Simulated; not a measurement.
Values are calculated unless marked as measured or tabulated.
Neutral tennessine, 117 electrons, occupied as [Rn] 5f14 6d10 7s2 7p5 (a chosen configuration; the ground configuration is not known).

Level of theory: Dirac Kohn-Sham, B86b exchange with PBE correlation, spin-unpolarised, spherical densities, finite nucleus; open shells fill j = l - 1/2 first; Fermi nuclear charge, rms radius 6.13 fm (estimated from 0.836 A^(1/3) + 0.57 fm) (a radial shooting solver on a logarithmic mesh with Libxc functionals).

Energy parts (eV):
total: -1456616.84
kinetic: 2198802.32
electron-nucleus: -4143759.68
Hartree: 509404.26
exchange-correlation: -21063.74

Orbitals (lengths in bohr, moments of r in powers of bohr; <r^-3> diverges for s and p1/2):
orbital  occ.  eigenvalue (eV)  <r^-3>  small-component weight
1s1/2       2        -216215.1       -                2.31e-01
2s1/2       2        -44942.83       -                5.77e-02
2p1/2       2        -44034.84       -                5.89e-02
2p3/2       4        -30006.35   88090                4.27e-02
3s1/2       2        -12177.50       -                2.03e-02
3p1/2       2        -11683.88       -                2.06e-02
3p3/2       4        -8265.099   24490                1.57e-02
3d3/2       4        -7444.029    4451                1.56e-02
3d5/2       6        -6896.254    2836                1.47e-02
4s1/2       2        -3565.877       -                8.03e-03
4p1/2       2        -3312.441       -                8.00e-03
4p3/2       4        -2323.792    7339                6.14e-03
4d3/2       4        -1920.093    1316                5.90e-03
4d5/2       6        -1769.037   805.4                5.54e-03
4f5/2       6        -1241.311   222.3                5.17e-03
4f7/2       8        -1196.226   199.3                5.02e-03
5s1/2       2        -974.0592       -                3.12e-03
5p1/2       2        -856.2867       -                3.03e-03
5p3/2       4        -564.0662    2166                2.26e-03
5d3/2       4        -390.0743   356.7                2.01e-03
5d5/2       6        -350.1774   213.7                1.87e-03
5f5/2       6        -141.8796   46.51                1.45e-03
5f7/2       8        -132.7354   41.04                1.39e-03
6s1/2       2        -202.3498       -                1.01e-03
6p1/2       2        -156.6727       -                9.13e-04
6p3/2       4         -88.3733   477.3                6.06e-04
6d3/2       4         -33.5057   57.56                4.10e-04
6d5/2       6         -27.2821   32.62                3.62e-04
7s1/2       2         -23.5057       -                2.03e-04
7p1/2       2         -12.1431       -                1.44e-04
7p3/2       3          -4.5688   42.11                6.47e-05

The highest occupied level is 7p3/2 at -4.569 eV. The density falls to 0.001 e/bohr^3 at r = 4.88 bohr. Summed over all electrons, <r^2> = 97.73 bohr^2, which gives a Langevin (diamagnetic) susceptibility term of -77.4 x 10^-6 cm^3/mol. The electron density at the nucleus is 5.553e+07 e/bohr^3.

The run behind this took 0.2 s (wall time) on one thread (processor not recorded).
